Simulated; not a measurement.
Values are calculated unless marked as measured or tabulated.
Neutral holmium, 67 electrons, occupied as [Xe] 4f11 6s2.

Code: a radial shooting solver on a logarithmic mesh with Libxc functionals. Model: scalar-relativistic Kohn-Sham, r2SCAN, spin-polarised, spherical densities, finite nucleus; open shells are filled with parallel spins first (spin-orbit coupling, left out, can overturn this in heavy ions); meta-GGA in the generalised Kohn-Sham scheme; Fermi nuclear charge, rms radius 5.2022 fm.

Energy parts (hartree):
part                       energy
total                 -12616.5206
kinetic                13642.8920
electron-nucleus      -30917.4890
Hartree                 4928.8589
exchange-correlation    -270.7824

Orbitals (lengths in bohr, moments of r in powers of bohr; r(max) is where P^2 peaks; r(90%) holds 90 % of the orbital's charge):
| orbital | occ. | eigenvalue (hartree) | r(max) | r(90%) |
|---|---|---|---|---|
| 1s up | 1 | -2042.093 | 0.01311 | 0.0376 |
| 1s down | 1 | -2042.093 | 0.01311 | 0.0376 |
| 2s up | 1 | -342.4116 | 0.07458 | 0.136 |
| 2s down | 1 | -342.4115 | 0.07458 | 0.136 |
| 2p up | 3 | -303.2315 | 0.06061 | 0.127 |
| 2p down | 3 | -303.2312 | 0.06061 | 0.127 |
| 3s up | 1 | -76.81581 | 0.2110 | 0.337 |
| 3s down | 1 | -76.75683 | 0.2110 | 0.336 |
| 3p up | 3 | -64.78171 | 0.2075 | 0.342 |
| 3p down | 3 | -64.72269 | 0.2075 | 0.342 |
| 3d up | 5 | -49.49781 | 0.1698 | 0.323 |
| 3d down | 5 | -49.45240 | 0.1697 | 0.323 |
| 4s up | 1 | -15.39303 | 0.4840 | 0.745 |
| 4s down | 1 | -15.26449 | 0.4839 | 0.745 |
| 4p up | 3 | -11.41425 | 0.5056 | 0.800 |
| 4p down | 3 | -11.28624 | 0.5054 | 0.800 |
| 4d up | 5 | -6.01657 | 0.5232 | 0.896 |
| 4d down | 5 | -5.88867 | 0.5231 | 0.898 |
| 5s up | 1 | -1.93624 | 1.134 | 1.84 |
| 5s down | 1 | -1.87862 | 1.142 | 1.86 |
| 5p up | 3 | -1.00589 | 1.293 | 2.22 |
| 5p down | 3 | -0.96807 | 1.306 | 2.25 |
| 4f up | 7 | -0.16353 | 0.5239 | 1.45 |
| 6s up | 1 | -0.14447 | 3.451 | 6.05 |
| 6s down | 1 | -0.14042 | 3.515 | 6.17 |
| 4f down | 4 | -0.05246 | 0.5256 | 1.57 |

The highest occupied level is 4f down at -1.427 eV. The density falls to 0.001 e/bohr^3 at r = 5.18 bohr.

Time and hardware: the run behind this took 0.76 s (wall time) on one thread (processor not recorded).
